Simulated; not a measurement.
Reaction (hydrogenolysis of a B–S bond): `CC(=N)SBO` + H₂ → `BO` + `CC(=N)S`

Isolated molecules relaxed with PBE0-D4/def2-TZVP; ΔE leaves out vibrations. CCSD(T)/CBS is the MP2 limit (def2-TZVPP, def2-QZVPP) plus CCSD(T) − MP2 in def2-TZVPP, frozen cores. This one scheme is used for every species. Functionals use def2-TZVPP. B3LYP here is the variant with VWN-RPA as its local correlation; programs differ in this. One conformer a species, not always the lowest.

`CC(=N)SBO`:

Z-matrix (Å, degrees):
```
C
C 1 1.490
H 1 1.089 2 108.1
H 1 1.092 2 111.0 3 -120.4
H 1 1.092 2 111.0 3 120.3
N 2 1.261 1 120.9 3 -0.2
S 2 1.797 1 119.6 3 179.7
H 6 1.019 2 112.7 1 -180.0
B 7 1.812 2 108.5 1 0.7
O 9 1.351 7 119.7 2 -180.0
H 9 1.190 7 122.5 2 0.1
H 10 0.962 9 115.3 7 0.0
```

H₂:

```xyz
2

H    -0.312    0.048   -0.199
H     0.312   -0.048    0.199
```

`BO`:

Cartesian coordinates in Å:
```
B 0.304 -0.286 0.050
O -0.696 0.530 0.435
H 0.822 -0.946 0.904
H 0.647 -0.335 -1.101
H -1.077 1.037 -0.287
```

`CC(=N)S`:

Cartesian coordinates in Å:
```
C 0.883 -0.240 0.493
C -0.203 0.132 -0.464
N 0.049 0.360 -1.679
S -1.853 0.232 0.200
H 0.688 -1.220 0.935
H 0.944 0.487 1.307
H 1.831 -0.265 -0.043
H -0.781 0.602 -2.218
H -1.557 -0.089 1.469
```

(1) Is it downhill or uphill in electronic energy at CCSD(T)/CBS, and by how much? (Best estimate.)

(2) What do these levels give: B3LYP-D4, ωB97M-V, PBE, r2SCAN, B3LYP, MP2/def2-TZVPP, SCS-MP2/def2-TZVPP, CCSD/def2-TZVPP, CCSD(T)/def2-TZVPP, HF/def2-QZVPP, MP2/def2-QZVPP, MP2/CBS(def2)? (Best estimate.)

Largest T1 diagnostic among the species: 0.014.

Answers

(1) Computed: Uphill: ΔE = +11.7 kcal/mol.

(2) The calculation gave: B3LYP-D4 11.4, ωB97M-V 11.3, PBE 12.4, r2SCAN 13.4, B3LYP 9.0, MP2/def2-TZVPP 13.0, SCS-MP2/def2-TZVPP 10.7, CCSD/def2-TZVPP 9.5, CCSD(T)/def2-TZVPP 11.2, HF/def2-QZVPP 4.4, MP2/def2-QZVPP 13.2, MP2/CBS(def2) 13.5 kcal/mol.

From PBE to PBE0 (25 % exact exchange), in def2-TZVPP and without D4, ΔE moves by −1.1 kcal/mol. The D4 term adds +2.5 kcal/mol with B3LYP and +1.4 kcal/mol with PBE0; it sums over pairs of atoms, weighted by their polarisabilities, and B3LYP, whose exchange is more repulsive, gets the larger term. In def2-TZVPP, CCSD(T) changes the Hartree–Fock value by +6.7 kcal/mol (the triples alone add +1.7 kcal/mol) and MP2 changes it by +8.5 kcal/mol.

Wall times of runs on species here (2 to 12 atoms): PBE0-D4/def2-TZVPP single point (4 runs), 0.05 to 3.8 s each on 2 to 4 threads; B97M-V/def2-TZVPP single point (3 runs), 0.15 to 3.5 s each on 2 threads; wB97M-V/def2-TZVPP single point (4 runs), 0.15 to 15 s each on 2 to 4 threads; PBE0-D4/def2-TZVP vibrational analysis (3 runs), 0.15 to 47 s each on 2 threads; CCSD(T)/def2-TZVPP single point (4 runs), 0.1 s to 5.2 min each on 2 to 4 threads; MP2/def2-QZVPP single point (2 runs), 8 to 35 s each on 2 to 4 threads. They ran on AMD EPYC 9R45 or Arm Neoverse V1 (where recorded). Some hosts were shared, so the times are rough. The program was a development build.
